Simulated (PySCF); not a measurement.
**In(OMe2)Me3: computed shieldings and shifts**

In(OMe2)Me3, C5H15InO, point group C1.

Geometry:
```csv
atom,x (Å),y (Å),z (Å)
In1,-0.292,0.004,-1.139
O2,-0.061,-0.011,1.280
C3,0.394,1.170,1.894
C4,0.442,-1.186,1.865
H5,-0.066,2.016,1.366
H6,1.493,1.257,1.831
H7,0.091,1.197,2.955
H8,1.545,-1.223,1.806
H9,0.135,-1.255,2.923
H10,0.022,-2.037,1.312
C11,1.869,-0.028,-1.455
H12,2.107,0.007,-2.530
H13,2.321,-0.945,-1.046
H14,2.354,0.841,-0.983
C15,-1.366,1.903,-1.212
H16,-1.894,2.004,-2.174
H17,-0.696,2.769,-1.107
H18,-2.126,1.944,-0.416
C19,-1.416,-1.864,-1.223
H20,-2.174,-1.890,-0.424
H21,-0.766,-2.747,-1.122
H22,-1.949,-1.949,-2.183
```

GIAO calculations in PySCF on the PBE0-D3(BJ)/def2-SVP structure: isolated species, scalar relativity only through the core potential, equivalent atoms averaged; basis pcSseg-1 (def2-TZVP on In).

Question: Give the isotropic shieldings (ppm) with KT2, PBE0.

Answer: 
| atoms | environment | KT2 | PBE0 |
| --- | --- | --- | --- |
| O2 | oxygen bonded to 2 C, In | 315.2 | 330.4 |
| C3/C4 | carbon bonded to O, 3 H | 121.8 | 124.1 |
| C11/C15/C19 | carbon bonded to In, 3 H | 190.8 | 194.3 |
| H5/H6/H7/H8/H9/H10 | hydrogen on a carbon bonded to O | 27.87 | 28.05 |
| H12/H13/H14/H16/H17/H18/H20/H21/H22 | hydrogen on a carbon bonded to In | 31.38 | 31.57 |
| HOMO–LUMO gap (eV) | – | 5.00 | 6.95 |

Question: And the chemical shifts, against references computed in the same way?

Answer: 
```tsv
atoms	nucleus, reference	KT2	PBE0
O2	$^{17}$O, H2O	15.5	4.2
C3/C4	$^{13}$C, TMS	61.5	60.3
C11/C15/C19	$^{13}$C, TMS	-7.6	-9.9
H5/H6/H7/H8/H9/H10	$^{1}$H, TMS	3.31	3.22
H12/H13/H14/H16/H17/H18/H20/H21/H22	$^{1}$H, TMS	-0.20	-0.30
```

Question: Which part of the shielding of O2 depends on the functional?

Answer: Diamagnetic: KT2 403, PBE0 404 ppm; paramagnetic: KT2 -88, PBE0 -73 ppm. The diamagnetic part, set mainly by inner electrons, hardly moves; the paramagnetic part goes with low-lying magnetically allowed excitations and carries the spread.

In is described by an effective core potential, so it has no shielding of its own here; spin–orbit effects on the atoms bonded to it, which can be large, are absent, and the values of these neighbours are rough. Experimental scales use liquid or dissolved standards, which lie at an offset from isolated H2O (liquid H2O: subtract about 36 ppm).

Wall time of the runs with 22 atoms in the input: PBE0/pcSseg-1 In:def2-TZVP NMR shielding, 3.3 min; KT2/pcSseg-1 In:def2-TZVP NMR shielding, 4.2 min. They ran on one thread of Intel Xeon at 2.5 GHz. The times give a sense of scale, and aren't a controlled comparison. The hosts were shared, so the times are rough.
